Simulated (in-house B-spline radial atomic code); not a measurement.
Whole-atom quantities along the 64-electron series, configuration 1s2 2s2 2p6 3s2 3p6 3d10 4s2 4p6 4d10 4f14 5s2 5p1/2(2). Breit and QED terms are first order and not part of the total energy; the density at the nucleus is averaged over the nuclear charge. Computed with a B-spline radial code for spherical atoms: Dirac-Hartree-Fock, jj configuration that fills j = l - 1/2 first, finite nuclei.

```tsv
ion	Z	E/Z² (Eh)	Σ<r²> (bohr²)	n(0)/Z³ (bohr⁻³)	Lamb diamagnetic shielding (ppm)	repulsion over attraction	Breit energy (eV)	self-energy (eV)	vacuum polarisation (eV)
Fr23+	87	-3.1844	8.0899	5.5255	12280.5	0.12233	810.17	727.16	-158.78
Ra24+	88	-3.2025	7.7459	5.7781	12508.1	0.12094	843.92	762.71	-169.12
Ac25+	89	-3.2208	7.4237	6.0885	12739.6	0.11955	878.78	799.87	-180.23
Th26+	90	-3.2389	7.1216	6.3213	12973.8	0.11817	914.7	838.66	-191.82
Pa27+	91	-3.2572	6.8376	6.6913	13212.8	0.11679	951.86	879.23	-204.47
U28+	92	?	?	?	?	?	?	?	?
Np29+	93	?	?	?	?	?	?	?	?
Pu30+	94	?	?	?	?	?	?	?	?
Am31+	95	-3.3307	5.856	8.0133	14206.7	0.11135	1112.43	1061.05	-262.77
Cm32+	96	-3.3494	5.6432	8.5185	14467.7	0.11	1155.91	1111.89	-280.22
Bk33+	97	-3.3681	5.4416	8.9774	14733	0.10866	1200.72	1165.02	-298.58
Cf34+	98	-3.3868	5.2503	9.4372	15003.2	0.10732	1246.93	1220.51	-318.08
Es35+	99	-3.4058	5.0686	9.9501	15279.1	0.10599	1294.64	1278.52	-338.98
Fm36+	100	-3.4248	4.8959	10.463	15560.5	0.10467	1343.84	1339.18	-361.17
Md37+	101	-3.444	4.7315	11.046	15848.4	0.10335	1394.66	1402.7	-385.03
No38+	102	-3.4634	4.5749	11.668	16142.7	0.10203	1447.11	1469.26	-410.55
```

Q: Fill in the row of U28+.

A: E/Z² (Eh): -3.2755; Σ<r²> (bohr²): 6.5704; n(0)/Z³ (bohr⁻³): 6.9231; Lamb diamagnetic shielding (ppm): 13454.3; repulsion over attraction: 0.11543; Breit energy (eV): 990.08; self-energy (eV): 921.61; vacuum polarisation (eV): -217.5.

Q: Fill in the row of Np29+.

A: E/Z² (Eh): -3.2939; Σ<r²> (bohr²): 6.3185; n(0)/Z³ (bohr⁻³): 7.3596; Lamb diamagnetic shielding (ppm): 13701.7; repulsion over attraction: 0.11406; Breit energy (eV): 1029.67; self-energy (eV): 966.03; vacuum polarisation (eV): -231.93.

Q: Fill in the row of Pu30+.

A: E/Z² (Eh): -3.3122; Σ<r²> (bohr²): 6.0807; n(0)/Z³ (bohr⁻³): 7.6232; Lamb diamagnetic shielding (ppm): 13951.4; repulsion over attraction: 0.11271; Breit energy (eV): 1070.36; self-energy (eV): 1012.45; vacuum polarisation (eV): -246.69.

Q: With what power of Z does the column «self-energy (eV)» change over this range?

A: A fit of the logarithm of its size against log Z from Z = 87 to 102 has slope 4.42. One-loop self-energy scales as Z⁴F(Zα), where F varies slowly.

Time and hardware: 16 timed runs behind this took 0.62 to 1 s of wall time each (median 0.92 s), on one thread (processor not recorded).
